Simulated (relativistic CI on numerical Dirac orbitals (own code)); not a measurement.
Calculated at this level of theory: Dirac-Coulomb-Breit CI, KLI orbitals optimised for each configuration, model QED (radiative potential, 1s self-energy scaled to tabulated hydrogen-like ionisation energies), unscaled Slater integrals (own radial code, finite nucleus).

The strongest absorption lines from the ground level of an ion, among the configurations computed and to levels below about 7910 eV (vacuum wavelength in nm, gf): 0.17507 (0.29), 0.22555 (1.3), 0.23062 (0.13), 0.23978 (4.6), 0.25342 (4), 0.28518 (0.42), 0.29507 (0.32), 0.31666 (0.24).

Which ion is it?
A. Mc LXXXVIII
B. Pa LXIV
C. Lr LXXVI
D. Lr LXXIV

C. Lr LXXVI has 28 electrons and the ground level 3s2 3p6 3d10 1S_0; the strongest line goes to 3s2 3p6 3d9 4f 1P°_1. The pattern of lines fixes the number of electrons, and along that sequence the line energies rise steadily with the charge (about as its square where n changes within one kind of shell, about linearly where n is kept but much faster in heavy ions where fine structure, which grows about as Z⁴, sets the gap, and irregularly where shells cross), which fixes Z. Configurations outside the model, such as inner-shell arrays, can give stronger lines. At this charge energies of transitions that change n are usually good to better than 1 %, and those within a shell (Δn = 0) to a few per cent.

LS names give the leading component of a level, which can be under half, so a name can repeat, a term be missing and a line seem to break the LS rules.

Cost: the calculation behind this took 1.1 s on one thread (processor not recorded).
